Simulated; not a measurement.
Results of a calculation; reference values are marked as such.
Exchange energies: the exact (Fock) value of the Kohn-Sham orbitals and density-functional approximations, as 100 (|E| - |E exact|)/|E exact|, negative where the magnitude is too small. Species: Ac+ [Rn] 7s2; B2+ [He] 2s1. Level of theory: non-relativistic Kohn-Sham, r2SCAN, spin-polarised, spherical densities, point nucleus; meta-GGA in the generalised Kohn-Sham scheme (a radial shooting solver on a logarithmic mesh with Libxc functionals). Every spin shell is full or empty, so the densities are truly spherical. Functionals are evaluated on that one density, not self-consistently.

functional            Ac+       B2+
exact (hartree)  -408.210  -3.22623
LDA                 -3.68    -13.39
PBEsol              -1.77     -5.63
RPBE                -0.27     +0.32
PW86                -0.46     +0.42
AM05                -3.50    -10.44
TPSS                -0.50     +0.36
revTPSS             -0.94     +0.23
r2SCAN              -0.24     -0.10
Tao-Mo              -0.87     +0.49

Timing: of two timed runs behind this, the shorter needed 0.15 s of wall time and the longer 0.63 s, on one thread (processor not recorded).
